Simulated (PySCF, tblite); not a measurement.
# Complex of germanol and hydrogen sulfide

A gas-phase complex of germanol and hydrogen sulfide; neutral, singlet. The structure comes from a short search (6 tight-binding starts) and was relaxed by PBE0-D3(BJ)/def2-SVPD; another way of binding may lie lower. Frequencies by PBE0-D3(BJ)/def2-SVPD show no clear imaginary mode.

Parts: 1 = germanol ([OH][GeH3]), atoms 1–6; 2 = hydrogen sulfide (S), atoms 7–9.

```
atom  part   x (Å)   y (Å)   z (Å)
  O1     1   1.234   0.776  -0.182
 Ge2     1  -0.454   0.218   0.116
  H3     1   1.876   0.074  -0.317
  H4     1  -1.275   1.508   0.082
  H5     1  -0.516  -0.474   1.489
  H6     1  -0.855  -0.762  -1.001
  S7     2   1.665   4.121  -0.245
  H8     2   1.632   2.762  -0.255
  H9     2   1.528   4.202  -1.585
```

Contacts between parts, classed by geometry: H8···O1 2.027 Å (hydrogen bond, 170°).

Interaction energies are complex less parts, with the parts frozen as they stand in it; counterpoise-corrected, in kcal/mol (PySCF).

Task: How strongly do the parts interact, level by level?

Result: 
```
                  level  interaction  superposition error removed
wB97M-D3(BJ)/def2-TZVPD        -3.00                        -0.12
 PBE0-D3(BJ)/def2-TZVPD        -3.64                        -0.13
```

Task: What holds them together? Decompose the wB97M-D3(BJ)/def2-TZVPD energy: frozen parts, their antisymmetrised product, then relaxation.

Result: electrostatic -6.4, Pauli repulsion +7.4, orbital relaxation -3.0, dispersion correction -1.1 kcal/mol, which sum to the value before the counterpoise correction; the Pauli term holds the exchange-correlation of the frozen density too. Of the attraction, 61 % is electrostatic, 28 % is orbital relaxation, 10 % is dispersion correction.

The parts were also relaxed and run alone, at the levels used for the complex: vibrations by PBE0-D3(BJ)/def2-SVPD; shieldings by PBE0/pcSseg-2.

Values alone: S7–H8 bond (Å): 1.350; stretch carried by H8 (cm⁻¹, harmonic): 2725, 2749; its infrared intensity (km/mol): 0, 0; shielding of H8 (ppm): 30.27; shielding of O1 (ppm): 341.2; shielding of S7 (ppm): 704.4.

Task: How do these values change when the complex forms?

Result: 
```tsv
property	alone	in the complex	change
S7–H8 bond (Å)	1.350	1.359	+0.009
stretch carried by H8 (cm⁻¹, harmonic)	2725, 2749	2619	-118 from the mean
its infrared intensity (km/mol)	0, 0	274	
shielding of H8 (ppm)	30.27	27.06	-3.21
shielding of O1 (ppm)	341.2	328.7	-12.5
shielding of S7 (ppm)	704.4	723.3	+18.9
```

Task: What are the binding energy from relaxed parts (wB97M-D3(BJ)/def2-TZVPD), and ΔH and ΔG of association at 298.15 K and 1 atm?

Result: -2.81 kcal/mol, -1.68 with zero-point energy; ΔH -1.5 and ΔG +5.8 kcal/mol, from harmonic vibrations by PBE0-D3(BJ)/def2-SVPD with low modes damped.

Shieldings and excitations lack spin-orbit coupling, which matters at and next to atoms heavier than Zn.

Cost (inputs of 9 atoms), on one thread of Arm Neoverse V1: PBE0/pcSseg-2 NMR shielding in PySCF, 33 s. The hosts were shared with other jobs.
